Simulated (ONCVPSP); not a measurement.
**Building the ONCV potential for Pr (Z = 59) (BLYP, fully relativistic).**

* Element: praseodymium (Pr)
* Generator: ONCVPSP 4.0.1
* Type: optimised norm-conserving Vanderbilt (ONCV)
* Functional: BLYP
* Relativity: fully relativistic
* Frozen core: [Kr] 4d10
* Valence charge: 13
* Reference configuration: 4f3 5s2 5p6 6s2
* Partial waves: 5s+6s: rc 2.60 bohr, ncon 4, nbas 7, qcut 6.1 1/bohr, 2 projectors; 5p: rc 1.65 bohr, ncon 4, nbas 7, qcut 5 1/bohr, 3 projectors, debl 3.9 Ha; d scattering state at 0.06 Ha: rc 2.25 bohr, ncon 4, nbas 7, qcut 4.5 1/bohr, 2 projectors, debl 0.5 Ha; 4f: rc 1.20 bohr, ncon 3, nbas 7, qcut 13.2 1/bohr, local
* Local potential: the f channel
* Core correction: polynomial model core, fcfact 0.45

Open shells are filled in proportion to 2j + 1.

**Question.** Does the generator finish with these settings?

**Answer.** No. ONCVPSP 4.0.1 stopped with "oncvpsp_r: lschvkbb convergence ERROR, n= 4 l= 3": the bound-state solver with the separable projectors failed.

Cost: the ONCVPSP run behind this lasted 2.8 s of wall time on one thread (processor not recorded).
